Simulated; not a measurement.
The uranium ion U2+, 90 electrons, occupied as [Rn] 5f4. Method: scalar-relativistic Kohn-Sham, r2SCAN, spin-unpolarised, spherical densities, finite nucleus; meta-GGA in the generalised Kohn-Sham scheme; Fermi nuclear charge, rms radius 5.8571 fm; computed with a radial shooting solver on a logarithmic mesh with Libxc functionals.

Radial electron density D(r) = 4 pi r^2 rho(r):

r (bohr),D(r) (e/bohr)
0.001531,37.59
0.001768,44.54
0.002058,52.86
0.002377,61.65
0.002767,71.79
0.003195,82.02
0.00369,92.56
0.004296,103.5
0.004961,113.3
0.005776,122.1
0.00667,128.4
0.007703,132.1
0.008968,132.8
0.01036,130.6
0.01206,125.9
0.01392,120.9
0.01608,117.2
0.01872,117.5
0.02162,123.4
0.02517,136.0
0.02907,152.2
0.03384,169.0
0.03908,179.3
0.04514,179.8
0.05255,169.5
0.06068,154.8
0.07065,143.8
0.08159,145.1
0.09422,157.6
0.1097,171.7
0.1267,171.9
0.1475,152.5
0.1703,125.3
0.1983,107.0
0.229,109.2
0.2645,121.3
0.3079,124.1
0.3556,107.4
0.4139,77.89
0.478,54.40
0.5521,42.94
0.6427,39.46
0.7422,36.17
0.8641,29.29
0.9979,21.77
1.152,16.03
1.342,12.39
1.549,10.03
1.804,7.553
2.083,5.121
2.425,2.896
2.801,1.433
3.235,0.6049
3.766,0.2087
4.349,0.06767
5.063,0.01872
5.847,0.005030

D(r) has 4 maxima, at r = 0.00862, 0.0423, 0.118, 0.293 bohr, and minima at 0.0173, 0.0747, 0.208 bohr, inside which lie 1.84, 10.83, 30.02 electrons.

Run time: the calculation behind this took 0.21 s (wall time) on one thread of Arm Neoverse N1. The host was shared with other jobs, which can slow a run.
